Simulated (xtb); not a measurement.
C$_{4}$H$_{3}$O (SMILES [c]1ccco1), doublet, geometry from GFN2-xTB, atoms displaced at random by about 0.06 Å a coordinate; GFN2-xTB (xtb).

This input is right and runs as meant.

Input for xtb:
```
$ xtb mol.xyz --gfn 2 --chrg 0 --uhf 1 --ohess --json

# file mol.xyz
8

O     -0.07354792     0.12279427     1.11684353
C      0.17033197     1.17977092     0.39796488
C     -0.08547951    -1.04715435     0.36475937
C      0.06145977     0.94360175    -0.99169645
C     -0.03685094    -0.60000135    -0.90601241
H     -0.10298443    -1.96422341     0.90780121
H      0.03387757     1.47036234    -1.72709620
H     -0.04164325    -1.31571978    -1.82198026
```

It converges to -14.02487 Eh.

Edit:
```diff
-$ xtb mol.xyz --gfn 2 --chrg 0 --uhf 1 --ohess --json
+$ xtb mol.xyz --gfn 2 --chrg 0 --uhf 1 --ohess --solvent --json
```

What happens when this is run?

An option is misspelt. The program ignores the option; the run is otherwise unchanged.

Edit:
```diff
-$ xtb mol.xyz --gfn 2 --chrg 0 --uhf 1 --ohess --json
+$ xtb mol.xyz --gfn 3 --chrg 0 --uhf 1 --ohess --json
```

Predict the outcome of the edited job.

--gfn 3 names no method. The program accepts it and gives the same energy as the correct input, -14.02487 Eh, so here the slip does no harm.

Edit:
```diff
-$ xtb mol.xyz --gfn 2 --chrg 0 --uhf 1 --ohess --json
+$ xtb mol.xyz --gfn 2 --chrg 0 --uhf 1 --ohess --alpb acetoniitrile --json
```

What happens when this is run?

The solvent name is misspelt. The program stops before any SCF cycle: `-1- solv_model_loadInternalParam: solvent: 'acetoniitrile' is not parametrized`.
